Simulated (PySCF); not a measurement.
Isomers of C7H12FNSi, one GFN2-xTB conformer each. Single-point energies are computed at PBE0/pcSseg-1 (PySCF, gas phase, no added dispersion term), electronic only.

Task: Rank them by PBE0/pcSseg-1 energy, lowest first (kJ/mol).
A. `[CH3:1][CH2:2][C@@H:3]1[CH2:4][C@@H:5]([C:6]#[N:7])[C@H:8]1[SiH2:9][F:10]` with C1–C2–C3–C4 -71°, C5–C8–Si9–F10 -175°, C2–C3–C4–C5 -129°, C3–C4–C5–C6 -107°, C4–C5–C8–Si9 -131°, C2–C3–C8–C5 129°
B. `[CH3:1][CH2:2][C@@H:3]1[CH2:4][C@H:5]([C:6]#[N:7])[C@@H:8]([F:9])[SiH2:10]1` with C1–C2–C3–C4 -64°, C2–C3–C4–C5 -164°, C3–C4–C5–C6 173°, C4–C5–C8–F9 -156°, C5–C8–Si10–C3 11°
C. `[CH3:1][C@@:2]1([F:3])[CH2:4][CH2:5][SiH2:6][C@H:7]([C:8]#[N:9])[CH2:10]1` with C1–C2–C4–C5 64°, C2–C4–C5–Si6 56°, C4–C5–Si6–C7 -44°, C5–Si6–C7–C8 166°
D. `[CH3:1][CH2:2][C@@H:3]1[CH2:4][CH2:5][C@:6]([F:7])([C:8]#[N:9])[SiH2:10]1` with C1–C2–C3–C4 -177°, C2–C3–C4–C5 -167°, C3–C4–C5–C6 51°, C4–C5–C6–F7 -154°, C5–C6–Si10–C3 9°

Result: A (0.0), C (38.6), B (111.7), D (113.4).

As drawn, the lowest has a four-membered ring and an Si–F bond, which the highest lacks. Neighbours about 10 kJ/mol apart or less (CC[C@@H]1C[C@H](C#N)[C@@H](F)[SiH2]1 and CC[C@@H]1CC[C@](F)(C#N)[SiH2]1) can change places with a better method, another conformer or zero-point energy. GFN2-xTB itself gives, in the same order: 0.0, 118.9, 158.8, 157.8. Both levels put the same isomer lowest; measured from each level's own lowest isomer, the values differ by up to 80.3 kJ/mol (C[C@@]1(F)CC[SiH2][C@H](C#N)C1: 118.9 against 38.6).

Task: Which frontier levels, dipoles and rotational constants go with these structures?

Result: 
```json
{"SMILES": "CC[C@@H]1C[C@@H](C#N)[C@H]1[SiH2]F", "HOMO (eV, PBE0/pcSseg-1)": "-8.50", "LUMO (eV)": "0.06", "dipole (D)": "3.78", "A, B, C (MHz)": "1210, 917.5, 570.0"}
{"SMILES": "C[C@@]1(F)CC[SiH2][C@H](C#N)C1", "HOMO (eV, PBE0/pcSseg-1)": "-8.43", "LUMO (eV)": "0.35", "dipole (D)": "4.69", "A, B, C (MHz)": "1627, 879.3, 668.8"}
{"SMILES": "CC[C@@H]1C[C@H](C#N)[C@@H](F)[SiH2]1", "HOMO (eV, PBE0/pcSseg-1)": "-8.19", "LUMO (eV)": "-0.06", "dipole (D)": "5.13", "A, B, C (MHz)": "1557, 786.7, 553.0"}
{"SMILES": "CC[C@@H]1CC[C@](F)(C#N)[SiH2]1", "HOMO (eV, PBE0/pcSseg-1)": "-8.21", "LUMO (eV)": "-0.55", "dipole (D)": "4.72", "A, B, C (MHz)": "1966, 698.6, 686.6"}
```

Cost: 4 timed runs behind this (PBE0/pcSseg-1 NMR shielding; inputs of 22 atoms) took 56 s to 2.6 min of wall time each, on one thread of Arm Neoverse V2 or Intel Xeon at 2.5 GHz (where recorded). Some hosts were shared, so the times are rough.
